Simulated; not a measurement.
A set of 12 reactions (group exchange), with CCSD(T)/CBS values in kJ/mol:

```json
{"reaction": "`CN[SiH2]S` + `C=O` → `CN[SiH2]C=O` + H₂S", "ΔE": "77.3"}
{"reaction": "`CC[CH]([GaH2])CCl` + `[SiH3][SiH3]` → `[SiH3][SiH2][GaH2]` + `CCCCCl`", "ΔE": "-39.3"}
{"reaction": "`[OH][Ge]([F])([F])[SiH3]` + SiH₄ → `[F][Ge]([F])([SiH3])[SiH3]` + H₂O", "ΔE": "38.5"}
{"reaction": "`BC[CH2][SbH2]` + `C=C[SiH3]` → `B/C=C/[SiH3]` + `C[CH2][SbH2]`", "ΔE": "-23.5"}
{"reaction": "`BC[CH2][SbH2]` + CH₄ → `CC[CH2][SbH2]` + BH₃", "ΔE": "49.2"}
{"reaction": "`O[SiH2][CH2][GeH3]` + BH₃ → `B[SiH2][CH2][GeH3]` + H₂O", "ΔE": "110.5"}
{"reaction": "`[OH][Ge]([F])([F])[SiH3]` + CH₄ → `[CH3][Ge]([OH])([F])[F]` + SiH₄", "ΔE": "13.2"}
{"reaction": "`FCC(F)(F)CF` + `FC1CO1` → `FC[C@@H]1O[C@H]1F` + `FCC(F)F`", "ΔE": "6.2"}
{"reaction": "`C[Si](C)(C)[O][In]([Cl])[Cl]` + `C#N` → `N#[C][In]([Cl])[Cl]` + `C[Si](C)(C)O`", "ΔE": "23.9"}
{"reaction": "`O[SiH2][CH2][GeH3]` + `CI` → `C[SiH2][CH2][GeH3]` + `OI`", "ΔE": "196.4"}
{"reaction": "`[NH]=[Nb]([OH])([OH])[Cl]` + CH₄ → `[CH3][Nb](=[NH])([OH])[Cl]` + H₂O", "ΔE": "128.9"}
{"reaction": "`[OH][Ge]([F])([F])[SiH3]` + CH₄ → `[CH3][Ge]([F])([F])[SiH3]` + H₂O", "ΔE": "51.4"}
```

Calculated with an electronic-structure code (gas phase, PBE0-D4/def2-TZVP geometries, no zero-point term in ΔE). CCSD(T)/CBS adds triple-zeta CCSD(T) − MP2 to the extrapolated MP2 energy (def2 sets, frozen cores). This one scheme is used for every species. Functionals use def2-TZVPP. B3LYP here is the variant with VWN-RPA as its local correlation; programs differ in this. Elements past krypton have def2 core potentials. For Ga, Ge, I, In, Nb, Sb outer-core shells are correlated without core-valence functions, which leaves a few kJ/mol of doubt a bond. Scalar relativity is left out up to krypton. Each species was taken in one conformer, which may not be the lowest.

(1) Give the mean, mean absolute and largest difference (level minus CCSD(T)/CBS, kJ/mol) for: PBE-D4, r2SCAN-D4, PBE0-D4, ωB97M-V, PBE, r2SCAN, PBE0, B3LYP, HF/def2-TZVPP, SCS-MP2/def2-TZVPP, HF/def2-QZVPP, HF/CBS(def2), MP2/CBS(def2), CCSD/CBS(def2). (Estimate.)

The largest T1 diagnostic in the set is 0.020, for `[NH]=[Nb]([OH])([OH])[Cl]` (customary mark 0.02).

CCSD(T)/CBS is a level of theory with its own doubt, and the functionals carry their triple-zeta basis error, so these figures describe this set and don't rank the functionals.

Answers

(1) The calculation gave: 
```
             level  mean  mean absolute  largest
            PBE-D4  -3.7            9.7    -22.3
         r2SCAN-D4   1.9            5.4     14.6
           PBE0-D4  -2.9            6.4    -12.9
           ωB97M-V   0.7            4.5    -11.2
               PBE  -4.2           10.7    -19.7
            r2SCAN   1.8            5.8     15.3
              PBE0  -3.3            7.3    -18.4
             B3LYP  -0.2            8.1     16.5
     HF/def2-TZVPP   3.7           15.9     27.1
SCS-MP2/def2-TZVPP   3.2            6.8     17.4
     HF/def2-QZVPP   3.6           15.5     26.8
      HF/CBS(def2)   3.6           15.5     26.8
     MP2/CBS(def2)   3.3            4.0     10.8
    CCSD/CBS(def2)  -0.1            1.6      4.2
```

Wall times of runs on species here (3 to 17 atoms): PBE-D4/def2-TZVPP single point (36 runs), 0.2 to 9 s each on 2 to 4 threads, plus one NVIDIA H100 GPU for 3 of the runs; r2SCAN-D4/def2-TZVPP single point (36 runs), 0.45 to 13 s each on 2 to 4 threads, plus one NVIDIA H100 GPU for 3 of the runs; CCSD(T)/def2-QZVPP single point (9 runs), 1.4 to 63 s each on 2 to 4 threads; wB97M-V/def2-TZVPP single point (36 runs), 0.55 to 30 s each on 2 to 4 threads, plus one NVIDIA H100 GPU for 3 of the runs; PBE0-D4/def2-TZVP relaxation (36 runs), 0.6 to 67 s each on 2 to 4 threads, plus one NVIDIA H100 GPU for 5 of the runs; PBE0-D4/def2-TZVP vibrational analysis (28 runs), 0.8 s to 3.8 min each on 2 to 4 threads, plus one NVIDIA H100 GPU for 2 of the runs. They ran on various AMD EPYC, Arm Neoverse and Intel Xeon processors (where recorded). Some hosts and some GPUs were shared with other jobs. The program was a development build.
